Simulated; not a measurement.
Input:
A basis named .json is the Basis Set Exchange file of that set.

Input:
```yaml
crystal:
  periodic: [false, false, false]
  atoms:
    - {symbol: C, position_ang: [2.14659869, 0.21519083, 0.97926990]}
    - {symbol: C, position_ang: [0.90239964, 0.61882214, 0.19424405]}
    - {symbol: C, position_ang: [-0.05203140, -0.55684944, -0.04045634]}
    - {symbol: C, position_ang: [-1.25650228, -0.16885430, -0.85553161]}
    - {symbol: C, position_ang: [-2.49992596, -0.21937369, -0.46588767]}
    - {symbol: H, position_ang: [2.80994526, 1.06720388, 1.13780977]}
    - {symbol: H, position_ang: [1.87941645, -0.18602130, 1.95970553]}
    - {symbol: H, position_ang: [2.71319721, -0.55507597, 0.45045458]}
    - {symbol: H, position_ang: [0.36542525, 1.40924018, 0.72566272]}
    - {symbol: H, position_ang: [1.19589469, 1.04278263, -0.77127991]}
    - {symbol: H, position_ang: [-0.37761605, -0.96927244, 0.91670360]}
    - {symbol: H, position_ang: [0.48851609, -1.35324076, -0.56466928]}
    - {symbol: H, position_ang: [-1.04046280, 0.20599099, -1.86300438]}
    - {symbol: H, position_ang: [-3.47754820, 0.00477947, -0.86121263]}
basis:
  gaussian:
    orbitals: cc-pVTZ
    fitting: {mean_field: def2-universal-jkfit, correlation: cc-pVTZ-RIFIT.json}
magnetization: {spin_polarized: true, initial_magnetization: 1}
correlation: {method: mp2, electrons: outside_noble_gas}
```

Problem. Predict the final energy.

Solution. -195.37488 Eh (RI-MP2/cc-pVTZ). The basis has 276 functions.

It need not be the lowest isomer of its formula.

The determinant is spin-contaminated: <S^2> is 0.92 against 0.75 for a pure state.
